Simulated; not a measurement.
Cu(CNMe)Cl (C₂H₃ClCuN): single points at one geometry.

```yaml
crystal:
  periodic: [false, false, false]
  atoms:
    - {symbol: Cu, position_ang: [-0.006967, 0.010681, -2.657454]}
    - {symbol: C, position_ang: [-0.002361, 0.003319, -0.871764]}
    - {symbol: N, position_ang: [0.000884, -0.001552, 0.303181]}
    - {symbol: C, position_ang: [0.004390, -0.006869, 1.710516]}
    - {symbol: H, position_ang: [0.289241, 0.986061, 2.090564]}
    - {symbol: H, position_ang: [0.724475, -0.751316, 2.083013]}
    - {symbol: H, position_ang: [-0.997768, -0.259583, 2.089069]}
    - {symbol: Cl, position_ang: [-0.011894, 0.019259, -4.747134]}
basis:
  gaussian: {orbitals: def2-TZVP, initial_orbitals: start.molden}
hamiltonian: {xc: pbe}
correlation: {method: rpa, frozen_orbitals: {C: 1, Cl: 5, Cu: 9, H: 0, "N": 1}}
scf: {omitted_lower_state_checks: [starts]}
```

The file start.molden holds the orbitals of an earlier run on this structure, at another level or in another basis.

```sh
$ dft run in.yaml --threads 4 --pin off --events-out ev --progress --plain --max-ram 3916MiB
```

It prints (some lines left out):

```
Functional definition: PBE
1424 factors; integrals over basis functions are off by at most 1.3e-3 eV
mean field evaluation 1: about -60763.5064 eV, gradient 1.3e1 eV
mean field evaluation 2: about -60763.7038 eV, gradient 4.8e-1 eV
mean field evaluation 4: about -60763.7005 eV, gradient 1.1e-3 eV
mean field -60763.70045161 eV, -2233.0248044811 hartree, gradient 3.4e-6 eV, S^2 0.000000; 0 other end points of the search recorded, 0 dependent functions left out
17 core orbitals not correlated: weight in the atoms' cores, before any rotation towards them, 1.000 or more for the frozen orbitals, at most 0.000 for the correlated occupied ones
reference -60691.49837336 eV, -2230.3714270458 hartree; 17, 17 occupied and 159, 159 virtual orbitals, 1424 factors
Total energy: -60736.95507666 eV, -2232.0419300806 hartree
Checks for a lower state left out: starts
```

It took 4.1 s on 4 threads of Arm Neoverse V1 on a shared host.

First input, but with `hamiltonian: {xc: {name: r2SCAN0}, dispersion: d4}`, `output: {orbitals: {seedname: orbitals}}` and without the key `correlation` (abridged; 5.5 s):

```
Functional definition: r2SCAN0
mean field -60774.34769937 eV, -2233.4160836195 hartree, gradient 1.5e-5 eV, S^2 0.000000
Total energy: -60774.39407582 eV, -2233.4177879225 hartree
Checks for a lower state left out: starts
```

As the first input, with `hamiltonian: {xc: {name: PBE-QIDH}}`, `correlation: {frozen_orbitals: {C: 1, Cl: 5, Cu: 9, H: 0, "N": 1}}` (abridged; 4.8 s):

```
Functional definition: PBE-QIDH
mean field -60741.92738219 eV, -2232.2246589384 hartree, gradient 2.9e-6 eV, S^2 0.000000
17 core orbitals not correlated: weight in the atoms' cores, before any rotation towards them, 1.000 or more for the frozen orbitals, at most 0.000 for the correlated occupied ones
second order -36.03664777 eV of doubles, -0.00000000 eV of singles
Total energy: -60753.93961240 eV, -2232.6661002562 hartree
Checks for a lower state left out: starts
```

As the first input, with `gaussian: {orbitals: 6-31G}`, `hamiltonian: {xc: hf}`, `output: {orbitals: {seedname: orbitals}}` and without the key `correlation` (abridged; 0.45 s):

```
Functional definition: HF
mean field -60682.09914888 eV, -2230.0260119173 hartree, gradient 1.8e-5 eV, S^2 0.000000
Total energy: -60682.09914888 eV, -2230.0260119173 hartree
Checks for a lower state left out: starts
```

As the first input, with `correlation: {method: ccsd_t, frozen_orbitals: {C: 1, Cl: 5, Cu: 9, H: 0, "N": 1}}`, `output: {orbitals: {seedname: orbitals}}` and without the key `hamiltonian` (abridged; 74 s):

```
Functional definition: HF
mean field -60694.13054139 eV, -2230.4681574369 hartree, gradient 8.3e-6 eV, S^2 0.000000
17 core orbitals not correlated: weight in the atoms' cores, before any rotation towards them, 1.000 or more for the frozen orbitals, at most 0.000 for the correlated occupied ones
second order -31.51543173 eV of doubles, -0.00000000 eV of singles
cycle   1  -28.47785710 eV  change     3.0e0 eV  update   2.7e-1
cycle   2  -29.99307956 eV  change    -1.5e0 eV  update   2.1e-1
cycle   3  -30.37186185 eV  change   -3.8e-1 eV  update   6.0e-2
cycle   4  -30.42307214 eV  change   -5.1e-2 eV  update   2.8e-2
cycle   5  -30.38899177 eV  change    3.4e-2 eV  update   1.3e-2
cycle   6  -30.38261585 eV  change    6.4e-3 eV  update   5.3e-3
cycle   7  -30.38506170 eV  change   -2.4e-3 eV  update   2.9e-3
cycle   8  -30.38382782 eV  change    1.2e-3 eV  update   1.3e-3
cycle   9  -30.38309831 eV  change    7.3e-4 eV  update   5.2e-4
cycle  10  -30.38370430 eV  change   -6.1e-4 eV  update   2.3e-4
cycle  11  -30.38386266 eV  change   -1.6e-4 eV  update   9.4e-5
cycle  12  -30.38368607 eV  change    1.8e-4 eV  update   5.7e-5
cycle  13  -30.38366494 eV  change    2.1e-5 eV  update   3.1e-5
cycle  14  -30.38367816 eV  change   -1.3e-5 eV  update   1.0e-5
perturbative correction -1.45820302 eV, -0.0535879726 hartree
Total energy: -60725.97242258 eV, -2231.6383249872 hartree
Checks for a lower state left out: starts
```

As the first input, with `gaussian: {orbitals: def2-TZVPD, initial_orbitals: start.molden}`, `hamiltonian: {xc: r2scan, dispersion: d4}`, `output: {orbitals: {seedname: orbitals}}` and without the key `correlation` (abridged; 6 s):

```
Functional definition: r2SCAN
mean field -60776.72355222 eV, -2233.5033946012 hartree, gradient 2.4e-5 eV, S^2 0.000000
Total energy: -60776.76254521 eV, -2233.5048275671 hartree
Checks for a lower state left out: starts
```

As the first input, with `gaussian: {orbitals: def2-SVP, initial_orbitals: start.molden}`, `hamiltonian: {xc: pbe, dispersion: d4}`, `output: {orbitals: {seedname: orbitals}}` and without the key `correlation` (abridged; 1.1 s):

```
Functional definition: PBE
mean field -60748.40123030 eV, -2232.4625684682 hartree, gradient 7.9e-5 eV, S^2 0.000000
Total energy: -60748.55872637 eV, -2232.4683563422 hartree
Checks for a lower state left out: starts
```

Geometry: r2SCAN-D4/def2-SVP.

The 6-31G sets use Cartesian d functions. Correlated methods freeze 17 core orbitals.
